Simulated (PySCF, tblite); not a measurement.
Isomers of C7H12O2S, one GFN2-xTB conformer each. Single-point energies are computed at PBE0/pcSseg-1 (PySCF, gas phase, no added dispersion term), electronic only.

| SMILES | GFN2-xTB relative energy (kcal/mol) |
| --- | --- |
| CC[C@@H]1C[C@@H]2O[C@H]1OCS2 | 6.4 |
| C=C/C(=C\C)S(=O)(=O)CC | 64.0 |
| C[C@@H]1CS[C@@](C)(C(=O)O)C1 | 0.0 |
| CC[C@@H]1C[C@H]2OCS[C@@H]1O2 | 6.0 |

Conformers: `[CH3:1][CH2:2][C@@H:3]1[CH2:4][C@@H:5]2[O:6][C@H:7]1[O:8][CH2:9][S:10]2` with C1–C2–C3–C4 -70°; `[CH2:1]=[CH:2]/[C:3](=[CH:4]\[CH3:5])[S:6](=[O:7])(=[O:8])[CH2:9][CH3:10]` with C1–C2–C3–C4 -159°, C2–C3–S6–O7 174°, C3–S6–C9–C10 63°; `[CH3:1][C@@H:2]1[CH2:3][S:4][C@@:5]([CH3:6])([C:7](=[O:8])[OH:9])[CH2:10]1` with S4–C5–C7–O8 97°, C5–C7–O9–H 175°, C1–C2–C3–S4 -165°, C2–C3–S4–C5 21°, C3–S4–C5–C6 128°, S4–C5–C10–C2 -31°; `[CH3:1][CH2:2][C@@H:3]1[CH2:4][C@H:5]2[O:6][CH2:7][S:8][C@@H:9]1[O:10]2` with C1–C2–C3–C4 -69°.

Question: What does PBE0/pcSseg-1 give for the same structures?

Answer: 
```csv
SMILES,PBE0/pcSseg-1 E (Eh),PBE0/pcSseg-1 (kcal/mol),GFN2-xTB (kcal/mol),point group
C[C@@H]1CS[C@@](C)(C(=O)O)C1,-821.95366,0.0,0.0,C1
CC[C@@H]1C[C@H]2OCS[C@@H]1O2,-821.90366,31.4,6.0,C1
CC[C@@H]1C[C@@H]2O[C@H]1OCS2,-821.90318,31.7,6.4,C1
C=C/C(=C\C)S(=O)(=O)CC,-821.81036,89.9,64.0,C1
```

Both levels put the same isomer lowest; measured from each level's own lowest isomer, the values differ by up to 25.9 kcal/mol (C=C/C(=C\C)S(=O)(=O)CC: 64.0 against 89.9). As drawn, the lowest has a C=O bond, an O–H bond and a C(=O)–O unit, which the highest lacks; the highest has an S=O bond and a C=C bond outside aromatic rings, which the lowest lacks. Neighbours under 2.5 kcal/mol apart (CC[C@@H]1C[C@H]2OCS[C@@H]1O2 and CC[C@@H]1C[C@@H]2O[C@H]1OCS2) can change places with a better method, another conformer or zero-point energy.

Question: Which frontier levels, dipoles and rotational constants go with these structures?

Answer: 
```
                      SMILES  HOMO (eV, PBE0/pcSseg-1)  LUMO (eV)  dipole (D)       A, B, C (MHz)
C[C@@H]1CS[C@@](C)(C(=O)O)C1                     -6.47      -0.11        1.30  1748, 918.2, 816.7
CC[C@@H]1C[C@H]2OCS[C@@H]1O2                     -6.54       0.86        3.08  2026, 893.4, 782.4
CC[C@@H]1C[C@@H]2O[C@H]1OCS2                     -6.56       0.85        3.09  2322, 825.7, 763.2
      C=C/C(=C\C)S(=O)(=O)CC                     -7.29      -1.37        4.91  1385, 979.0, 856.0
```

Question: What happens when harmonic zero-point energies from GFN2-xTB frequencies are added?

Answer: 
```json
{"SMILES": "C[C@@H]1CS[C@@](C)(C(=O)O)C1", "ZPE (kcal/mol)": "113.1", "electronic (kcal/mol)": "0.0", "with ZPE (kcal/mol)": "0.0"}
{"SMILES": "CC[C@@H]1C[C@H]2OCS[C@@H]1O2", "ZPE (kcal/mol)": "114.9", "electronic (kcal/mol)": "31.4", "with ZPE (kcal/mol)": "33.2"}
{"SMILES": "CC[C@@H]1C[C@@H]2O[C@H]1OCS2", "ZPE (kcal/mol)": "114.8", "electronic (kcal/mol)": "31.7", "with ZPE (kcal/mol)": "33.4"}
{"SMILES": "C=C/C(=C\\C)S(=O)(=O)CC", "ZPE (kcal/mol)": "110.0", "electronic (kcal/mol)": "89.9", "with ZPE (kcal/mol)": "86.9"}
```

The zero-point energies span 4.9 kcal/mol. The order is unchanged.

Wall time of the runs with 22 atoms in the input, where recorded: PBE0/pcSseg-1 NMR shielding in PySCF (4 runs), 52 to 99 s each. They ran on one thread of Arm Neoverse V1 (where recorded). Each time covers all that its run computed. Some hosts were shared with other jobs.
